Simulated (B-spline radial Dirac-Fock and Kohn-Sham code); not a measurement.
Scattering functions of Hg⁶⁶⁺

System: mercury as Hg⁶⁶⁺ in the configuration [Ne] 3s2 3p2.

The run's input, task.json:

```json
{"items": [{
  "Z": 80,
  "q": 66,
  "cfg": [[1, 0, 2], [2, 0, 2], [2, 1, 6], [3, 0, 2], [3, 1, 2]],
  "A": 202,
  "rrms": 5.4648,
  "do": ["scatter"],
  "s": [0.0, 0.09, 0.11, 0.14, 0.17, 0.21, 0.26, 0.32, 0.39, 0.48, 0.59, 0.73, 0.9, 1.11, 1.37, 1.69, 2.09, 2.58, 3.18, 3.92, 4.83, 5.96, 7.35],
  "pz": [0, 0.1, 0.14, 0.19, 0.27, 0.37, 0.51, 0.71, 0.98, 1.4, 1.9, 2.6, 3.6, 5.0, 7.0, 9.7, 13.0, 19.0, 26.0, 36.0, 49.0],
  "hv_scatter": [2000, 8047.8, 10000, 17479.3, 30000, 100000, 200000, 1000000]
}]}
```

Launch: `python xray_run.py task.json out`

Model: relativistic Hartree-Fock (Dirac-Fock) wave functions, averaged over the configuration. Program: a radial B-spline solver. f₀ is the Fourier transform of the spherical electron density, S the Waller-Hartree incoherent function, and s = sin θ/λ. The electron scattering factor follows from the Mott-Bethe formula f_e = 0.023934 Å⁻¹·(Z − f₀)/s².

```
s (Å⁻¹)      f₀       S  f_e (Å)
      0  14.000   0.000        –
   0.09  13.990   0.013  195.047
   0.11  13.985   0.020  130.578
   0.14  13.976   0.032   80.623
   0.17  13.965   0.047   54.688
   0.21  13.946   0.072   35.849
   0.26  13.918   0.110   23.397
   0.32  13.876   0.165   15.455
   0.39  13.816   0.243   10.414
   0.48  13.724   0.365    6.885
   0.59  13.586   0.542    4.566
   0.73  13.376   0.808    2.992
    0.9  13.073   1.183    1.978
   1.11  12.637   1.701    1.309
   1.37  12.027   2.388    0.867
   1.69  11.212   3.238    0.576
   2.09  10.173   4.223    0.383
   2.58   8.980   5.250    0.255
   3.18   7.748   6.262    0.171
   3.92   6.585   7.283    0.114
   4.83   5.523   8.356    0.076
   5.96   4.463   9.489    0.051
   7.35   3.374  10.588    0.034
```

f₀ starts at the number of electrons, 14, and has fallen to half at s ≈ 3.66 Å⁻¹. The sum of ⟨r²⟩ over the electrons is 0.1660 bohr². For an ion f_e diverges as s goes to zero, because of the net charge.

Values without a named source are computed, but for edge energies of neutral atoms, which are taken from tables.
